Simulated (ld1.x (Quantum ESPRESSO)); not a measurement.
**Plane-wave convergence, ultrasoft potential for Fm (Z = 100)**

* Element: fermium
* Generator: ld1.x (Quantum ESPRESSO) 7.5
* Type: ultrasoft
* Functional: BLYP
* Relativity: scalar-relativistic
* Frozen core: [Xe] 4f14 5d10
* Valence charge: 22
* Reference configuration: 5f12 6s2 6p6 6d0 7s2 7p0
* Partial waves: 6s (bound): rcut 1.90, rcutus 2.15 bohr; 7s (bound): rcut 1.90, rcutus 2.15 bohr; 6p (bound): rcut 2.10, rcutus 2.50 bohr; 7p (bound, empty): rcut 2.10, rcutus 2.50 bohr; 6d (bound, empty): rcut 3.95, rcutus 4.35 bohr; 6d channel at 4.5 Ry: rcut 3.95, rcutus 4.35 bohr; 5f (bound): rcut 0.80, rcutus 0.90 bohr; 5f channel at 1.95 Ry: rcut 0.80, rcutus 0.90 bohr
* Local potential: all-electron potential smoothed inside 4.35 bohr (lloc = -1)
* Core correction: a·sin(br)/r model core inside 0.70 bohr
* Augmentation charge: PSQ, radius 0.85 bohr

The pseudo-atom Hamiltonian at the reference potential is diagonalised in spherical Bessel functions j_l(qr) that vanish at 20 bohr, with q² up to the cutoff. All-electron valence levels (Ry): 6s -4.4000, 7s -0.2922, 6p -1.8150, 7p -0.0555, 6d -0.0303, 5f -0.3471.

Q: How do the lowest levels (Ry) of each channel move with the cutoff, and are there ghosts?

A:

```
cutoff (Ry)     s #1     s #2     s #3     p #1     p #2    p #3     d #1    d #2     f #1  Σ f·Δε (mRy)
          8  -4.3626  -0.1975   0.0119  -1.7871  -0.0343  0.0644  -0.0302  0.0593   0.0932        5715.5
         25  -4.3998  -0.2921  -0.0008  -1.8149  -0.0552  0.0521  -0.0302  0.0592   0.0931        5284.2
         50  -4.3999  -0.2923  -0.0008  -1.8150  -0.0553  0.0521  -0.0302  0.0592   0.0931        5283.3
        100  -4.3999  -0.2923  -0.0008  -1.8150  -0.0553  0.0521  -0.0302  0.0592  -0.1089        2859.0
        180  -4.3999  -0.2923  -0.0008  -1.8150  -0.0553  0.0520  -0.0302  0.0592  -0.3454          21.1
        400  -4.3999  -0.2923  -0.0008  -1.8150  -0.0553  0.0520  -0.0302  0.0592  -0.3471           0.0
```

Result: no extra level below or beside the all-electron valence levels (s, p, d, f tested); 10 mRy is reached at 260 Ry and 1 mRy at over 300 Ry.

Test run stopped at test 1 of 7 (negative rho).

Timing: the calculation behind this took 2.1 s of wall time on one thread (processor not recorded).
